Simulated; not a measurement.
Results of a calculation; reference values are marked as such.
Ionisation of neutral radon, [Rn], to Rn+, [Hg] 6p5, under several functionals. Dirac Kohn-Sham, spin-unpolarised, spherical densities, finite nucleus; open shells fill j = l - 1/2 first; a radial shooting solver on a logarithmic mesh with Libxc functionals.

functional	E(Rn) (hartree)	Exc (hartree)	IE (eV)	-e(HOMO) (eV)	<r> HOMO (bohr)	IE error (eV)
LDA (Slater exchange, Perdew-Zunger correlation)	-23599.7140	-411.8853	10.879	6.962	2.595	+0.130
SOGGA	-23605.2263	-417.4440	10.634	6.726	2.590	-0.114
BP86	-23614.5197	-426.8182	10.814	6.906	2.593	+0.066
BLYP	-23613.1490	-425.4238	10.525	6.623	2.611	-0.223
PBE	-23611.9894	-424.2650	10.694	6.791	2.596	-0.054

NIST Atomic Spectra Database: 10.749 eV (measured). Closest: PBE. The Delta-SCF values span 0.35 eV, the total energies 14.81 hartree. The highest occupied level is 6p3/2. Spin polarisation and multiplet splitting are left out, so open shells lie too high by an amount that depends on their filling.

Beside tabulated values, note that spin-unpolarised runs miss the spin-polarisation part of the exchange energy of open shells.

Time and hardware: 10 timed runs behind this took 0.13 to 0.14 s of wall time each (median 0.13 s), on one thread (processor not recorded).
